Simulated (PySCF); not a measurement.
AlOBr, SMILES [O]=[Al][Br]. Atoms are numbered in the order given.

```xyz
3

Al     0.0000     0.0000    -1.1564
O      0.0000     0.0000    -2.7558
Br     0.0000     0.0000     1.0594
```

Geometry optimised at r2SCAN-D4/def2-TZVP.

Method: ωB97X/def2-TZVPD (PySCF).

Mulliken values depend strongly on the basis, most of all with diffuse functions as here. ESP charges are fitted to the potential on shells at 1.4 to 2.0 van der Waals radii. Atomic charges (e):

| atom | meta-Löwdin | ESP fit | IAO | Mulliken |
|---|---|---|---|---|
| Al1 | 1.04 | … | 1.08 | 0.53 |
| O2 | -0.81 | … | -0.84 | -0.32 |
| Br3 | -0.23 | … | -0.24 | -0.21 |

Task: Some entries are withheld; supply them. (An estimate is asked for; the answer gives what the named calculation found.)

Result: 
- Al1, ESP fit: 0.87
- O2, ESP fit: -0.75
- Br3, ESP fit: -0.12
